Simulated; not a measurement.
Reactions of CH$_{6}$F$_{2}$Si$_{2}$, SMILES `C[SiH](F)[SiH2]F`.

Calculated with an electronic-structure code (gas phase, PBE0-D4/def2-TZVP geometries, no zero-point term in ΔE). CCSD(T)/CBS is the MP2 limit (def2-TZVPP, def2-QZVPP) plus CCSD(T) − MP2 in def2-TZVPP, frozen cores. This one scheme is used for every species. DFT in def2-TZVPP. One conformer a species, not always the lowest.

```json
{"reaction": "`C[SiH](F)[SiH2]F` + `CB(Cl)O[SiH3]` → `C[SiH](F)[SiH3]` + `FCB(Cl)O[SiH3]`", "PBE0-D4 (kJ/mol)": "215", "CCSD(T)/CBS(def2) (kJ/mol)": "228"}
{"reaction": "`C[SiH](F)[SiH2]F` + `FCS` → `F[SiH2]C(F)S` + `C[SiH2]F`", "PBE0-D4 (kJ/mol)": "4", "CCSD(T)/CBS(def2) (kJ/mol)": "-7"}
{"reaction": "`C[SiH](F)[SiH2]F` + `C=[C]([AlH2])S` → `C=[C]([AlH2])SC` + `F[SiH2][SiH2]F`", "PBE0-D4 (kJ/mol)": "59", "CCSD(T)/CBS(def2) (kJ/mol)": "59"}
{"reaction": "`C[SiH](F)[SiH2]F` + `F[SiH3]` → `C[SiH](F)F` + `F[SiH2][SiH3]`", "PBE0-D4 (kJ/mol)": "-45", "CCSD(T)/CBS(def2) (kJ/mol)": "-44"}
```

Largest T1 diagnostic: 0.012, for `C=[C]([AlH2])S`.

Wall-clock times of runs on species here: PBE0-D4/def2-TZVP vibrational analysis (10 runs), 7.5 s to 3.4 min each. They ran on 2 to 4 threads of various AMD EPYC, Arm Neoverse and Intel Xeon processors (where recorded). Some shared hosts; development build.
